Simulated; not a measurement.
Reactions of CH6SSi2 (`[SiH3]C1[SiH2]S1`).

Isolated molecules relaxed with PBE0-D4/def2-TZVP; ΔE leaves out vibrations. CCSD(T)/CBS adds triple-zeta CCSD(T) − MP2 to the extrapolated MP2 energy (def2 sets, frozen cores). This one scheme is used for every species. Functionals use def2-TZVPP. B3LYP here is the variant with VWN-RPA as its local correlation; programs differ in this. def2 core potentials past Kr. For Ge, I, Se outer-core shells are correlated without core-valence functions, which leaves a few kJ/mol of doubt a bond. Scalar relativity is left out up to krypton. Each species was taken in one conformer, which may not be the lowest.

```tsv
reaction	B2PLYP (kJ/mol)	B3LYP-D4 (kJ/mol)	MP2/CBS(def2) (kJ/mol)	PBE0-D4 (kJ/mol)	CCSD(T)/CBS(def2) (kJ/mol)
`[SiH3]C1[SiH2]S1` + `NC(O)(O)F` → `NC(O)(F)O[SiH3]` + `C1[SiH2]S1`	-74	-72	-68	-62	-69
`[SiH3]C1[SiH2]S1` + `C#C[SeH]` → `C#C[Se][SiH3]` + `C1[SiH2]S1`	-54	-53	-55	-56	-53
`[SiH3]C1[SiH2]S1` + `COB(Cl)Cl` → `[SiH3]OB(Cl)Cl` + `CC1[SiH2]S1`	-133	-129	-137	-124	-132
`[SiH3]C1[SiH2]S1` + `[NH2][Ge][OH]` → `[NH2][Ge][O][SiH3]` + `C1[SiH2]S1`	-101	-97	-92	-87	-94
`[SiH3]C1[SiH2]S1` + `N[SiH2]O[SiH3]` → `[SiH3]N[SiH2]O[SiH3]` + `C1[SiH2]S1`	-45	-46	-41	-41	-43
`[SiH3]C1[SiH2]S1` + `FC[SiH](S)Cl` → `FC[SiH]([SiH3])Cl` + `SC1[SiH2]S1`	117	112	128	110	120
`[SiH3]C1[SiH2]S1` + `[CH3][GeH]([Cl])[Cl]` → `[CH3][Ge]([SiH3])([Cl])[Cl]` + `C1[SiH2]S1`	-12	-16	-5	-17	-10
`[SiH3]C1[SiH2]S1` + `CNC(N)O` → `NC(O)N[SiH3]` + `CC1[SiH2]S1`	-66	-65	-66	-61	-63
`[SiH3]C1[SiH2]S1` + H₂O → `OC1[SiH2]S1` + SiH₄	90	88	116	93	105
`[SiH3]C1[SiH2]S1` + HI → `[SiH3]I` + `C1[SiH2]S1`	-75	-70	-77	-75	-73
```

Largest T1 diagnostic: 0.014, for `[NH2][Ge][OH]`.

Wall times of runs on species here (2 to 14 atoms): PBE0-D4/def2-TZVPP single point (25 runs), 0.2 to 6.5 s each on 2 to 4 threads, plus one NVIDIA H100 GPU for 2 of the runs; PBE0-D4/def2-TZVP vibrational analysis (20 runs), 0.8 s to 3.8 min each on 2 to 4 threads, plus one NVIDIA H100 GPU for one of the runs. They ran on various AMD EPYC, Arm Neoverse and Intel Xeon processors (where recorded). Some hosts and some GPUs were shared, so the times are rough. The program was a development build.
